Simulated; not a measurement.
Reactions of CH8B2N2 (`CBNBN`).

Gas-phase electronic energies from the program, PBE0-D4/def2-TZVP geometries. CBS: MP2 limit from def2 TZ/QZ plus the TZ coupled-cluster correction, frozen cores. This one scheme is used for every species. Functionals use def2-TZVPP. For Br, Ge outer-core shells are correlated without core-valence functions, which leaves a few kJ/mol of doubt a bond. Scalar relativity is left out up to krypton. Each species was taken in one conformer, which may not be the lowest.

```json
{"reaction": "`CBNBN` + `N=CO` → `NB/N=C/O` + `CBN`", "B2PLYP (kcal/mol)": "0.9", "ωB97M-V (kcal/mol)": "1.5", "CCSD(T)/CBS(def2) (kcal/mol)": "2.2"}
{"reaction": "`CBNBN` + HBr → `NBBr` + `CBN`", "B2PLYP (kcal/mol)": "-2.1", "ωB97M-V (kcal/mol)": "-1.7", "CCSD(T)/CBS(def2) (kcal/mol)": "-1.9"}
{"reaction": "`CBNBN` + `CN(C)C=O` → `CBN(C)C` + `NBNC=O`", "B2PLYP (kcal/mol)": "4.0", "ωB97M-V (kcal/mol)": "3.9", "CCSD(T)/CBS(def2) (kcal/mol)": "3.6"}
{"reaction": "`CBNBN` + `FCOC[SiH3]` → `NBOCF` + `CBNC[SiH3]`", "B2PLYP (kcal/mol)": "-13.2", "ωB97M-V (kcal/mol)": "-12.4", "CCSD(T)/CBS(def2) (kcal/mol)": "-12.7"}
{"reaction": "`CBNBN` + `CN(C)CO` → `CN(C)BN` + `CBNCO`", "B2PLYP (kcal/mol)": "-2.9", "ωB97M-V (kcal/mol)": "-2.3", "CCSD(T)/CBS(def2) (kcal/mol)": "-2.2"}
{"reaction": "`CBNBN` + `O=[CH][GeH3]` → `C[BH][GeH3]` + `NBNC=O`", "B2PLYP (kcal/mol)": "18.8", "ωB97M-V (kcal/mol)": "19.0", "CCSD(T)/CBS(def2) (kcal/mol)": "19.2"}
{"reaction": "`CBNBN` + `CC1BC1` → `NBC1BC1` + `CBNC`", "B2PLYP (kcal/mol)": "17.9", "ωB97M-V (kcal/mol)": "18.0", "CCSD(T)/CBS(def2) (kcal/mol)": "18.1"}
{"reaction": "`CBNBN` + CH₄ → `CBN` + `CBN`", "B2PLYP (kcal/mol)": "18.9", "ωB97M-V (kcal/mol)": "18.6", "CCSD(T)/CBS(def2) (kcal/mol)": "19.0"}
{"reaction": "`CBNBN` + `O[SiH](O)F` → `CBO[SiH](O)F` + `NBN`", "B2PLYP (kcal/mol)": "-3.6", "ωB97M-V (kcal/mol)": "-3.2", "CCSD(T)/CBS(def2) (kcal/mol)": "-2.8"}
{"reaction": "`CBNBN` → `BNB(C)N`", "B2PLYP (kcal/mol)": "1.2", "ωB97M-V (kcal/mol)": "0.9", "CCSD(T)/CBS(def2) (kcal/mol)": "0.7"}
```

Largest T1 diagnostic: 0.015, for `NBNC=O`.

Wall-clock times of runs on species here (2 to 15 atoms): PBE0-D4/def2-TZVPP single point (25 runs), 0.25 to 5.5 s each on 2 to 4 threads; wB97M-V/def2-TZVPP single point (25 runs), 0.9 to 24 s each on 2 to 4 threads; PBE0-D4/def2-TZVP relaxation (25 runs), 0.85 to 70 s each on 2 to 4 threads, plus one NVIDIA H100 GPU for one of the runs; CCSD(T)/def2-TZVPP single point (25 runs), 0.55 s to 4.7 min each on 2 to 4 threads, plus one NVIDIA H100 GPU for 2 of the runs. They ran on various AMD EPYC, Arm Neoverse and Intel Xeon processors (where recorded). Some hosts and some GPUs were shared, so the times are rough. The program was a development build.
